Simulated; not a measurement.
Ionisation ladder of mendelevium, from Md LXVII to Md LXXXVIII. Each ion is in the ground configuration listed by NIST, and IE = E(next ion) - E(this ion). All-electron calculation, Dirac Kohn-Sham, PBE, spin-unpolarised, spherical densities, point nucleus; open shells are shared between the two j in proportion to 2j + 1. Program: a radial shooting solver on a logarithmic mesh with Libxc functionals.

| species | configuration | E (hartree) | IE, Delta-SCF (eV) | -e(HOMO) (eV) | HOMO | <r> HOMO (bohr) | IE, NIST (eV) | kind | error (eV) |
|---|---|---|---|---|---|---|---|---|---|
| Md LXVII | [Ar] 3d10 4s2 4p5 | -32037.8214 | 4988.3 | 4769.9 | 4p3/2 | 0.273 | 4800 | theory | +188.3 |
| Md LXVIII | [Ar] 3d10 4s2 4p4 | -31854.5060 | 5076.1 | 4856.0 | 4p3/2 | 0.272 | 4890 | theory | +186.1 |
| Md LXIX | [Ar] 3d10 4s2 4p3 | -31667.9624 | 5164.1 | 4942.3 | 4p3/2 | 0.271 | 4970 | theory | +194.1 |
| Md LXX | [Ar] 3d10 4s2 4p2 | -31478.1852 | 5252.2 | 5028.7 | 4p3/2 | 0.270 | 5580 | theory | -327.8 |
| Md LXXI | [Ar] 3d10 4s2 4p1 | -31285.1711 | 5340.3 | 5115.2 | 4p3/2 | 0.269 | 5680 | theory | -339.7 |
| Md LXXII | [Ar] 3d10 4s2 | -31088.9170 | 5972.5 | 5926.0 | 4s1/2 | 0.247 | 5930 | theory | +42.5 |
| Md LXXIII | [Ar] 3d10 4s1 | -30869.4326 | 6065.9 | 6019.0 | 4s1/2 | 0.246 | 6030 | theory | +35.9 |
| Md LXXIV | [Ar] 3d10 | -30646.5167 | 9561.1 | 9343.9 | 3d5/2 | 0.121 | 9430 | theory | +131.1 |
| Md LXXV | [Ar] 3d9 | -30295.1532 | 9756.8 | 9537.2 | 3d5/2 | 0.120 | 9620 | theory | +136.8 |
| Md LXXVI | [Ar] 3d8 | -29936.5991 | 9953.9 | 9732.0 | 3d5/2 | 0.120 | 9810 | theory | +143.9 |
| Md LXXVII | [Ar] 3d7 | -29570.8004 | 10152.5 | 9928.2 | 3d5/2 | 0.119 | 10020 | theory | +132.5 |
| Md LXXVIII | [Ar] 3d6 | -29197.7037 | 10352.5 | 10125.8 | 3d5/2 | 0.118 | 10220 | theory | +132.5 |
| Md LXXIX | [Ar] 3d5 | -28817.2568 | 10553.9 | 10324.8 | 3d5/2 | 0.118 | 10410 | theory | +143.9 |
| Md LXXX | [Ar] 3d4 | -28429.4083 | 10756.7 | 10525.2 | 3d5/2 | 0.117 | 10930 | theory | -173.3 |
| Md LXXXI | [Ar] 3d3 | -28034.1083 | 10960.7 | 10726.9 | 3d5/2 | 0.116 | 11130 | theory | -169.3 |
| Md LXXXII | [Ar] 3d2 | -27631.3081 | 11166.1 | 10929.9 | 3d5/2 | 0.116 | 11350 | theory | -183.9 |
| Md LXXXIII | [Ar] 3d1 | -27220.9612 | 11372.7 | 11134.1 | 3d5/2 | 0.115 | 11560 | theory | -187.3 |
| Md LXXXIV | [Ar] | -26803.0230 | 12723.8 | 12068.5 | 3p3/2 | 0.129 | 12130 | theory | +593.8 |
| Md LXXXV | [Ne] 3s2 3p5 | -26335.4318 | 12913.1 | 12252.9 | 3p3/2 | 0.129 | 12310 | theory | +603.1 |
| Md LXXXVI | [Ne] 3s2 3p4 | -25860.8852 | 13102.7 | 12437.8 | 3p3/2 | 0.128 | 12500 | theory | +602.7 |
| Md LXXXVII | [Ne] 3s2 3p3 | -25379.3694 | 13292.5 | 12622.9 | 3p3/2 | 0.128 | 12680 | theory | +612.5 |
| Md LXXXVIII | [Ne] 3s2 3p2 | -24890.8776 | 13482.3 | 12808.0 | 3p3/2 | 0.127 | 14560 | theory | -1077.7 |

Reference values: NIST Atomic Spectra Database (exp. = measured, semi-emp. = semi-empirical, theory = theoretical value adopted there). The ionisation energy per charge of the ion left behind rises most, in proportion, at Md LXXIV ([Ar] 3d10), from 83.094 to 129.20 eV. Spin polarisation and multiplet splitting are left out, so open shells lie too high by an amount that depends on their filling. Sharing an open shell by 2j + 1 raises it above the true ground level by a part of the spin-orbit splitting, which enters the differences from NIST.

Beside tabulated values, note that spin-unpolarised runs miss the spin-polarisation part of the exchange energy of open shells.

Timing: 23 timed runs behind this took 0.05 to 0.1 s of wall time each (median 0.07 s), on one thread (processor not recorded).
